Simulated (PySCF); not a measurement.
Electron affinity of Po by level of theory

Po⁻ [Xe] 4f14 5d10 6s2 6p5 (2P) → Po [Xe] 4f14 5d10 6s2 6p4 (3P), as a difference of total energies. Calculation: PySCF 2.14, in aug-cc-pVQZ-PP with ECP60MDF (7s7p5d3f2g, 92 functions); scalar relativity through the core potential. Correlated levels: valence: 5s2 5p6 5d10 frozen. The calculations carry no spin-orbit coupling.

```tsv
method	electron affinity (eV)
UHF	0.916
MP2 (valence)	1.778
SCS-MP2 (valence)	1.793
CCSD (valence)	1.790
CCSD(T) (valence)	1.862
```

**Question.** How much does correlation contribute at CCSD(T) (valence)?

**Answer.** 1.862 − (0.916) = 0.946 eV, measured against UHF.

Spin-orbit coupling is strong in these open shells (close to jj coupling). The scalar numbers leave it out and a first-order estimate fails, so it can dominate the gap to the real levels.
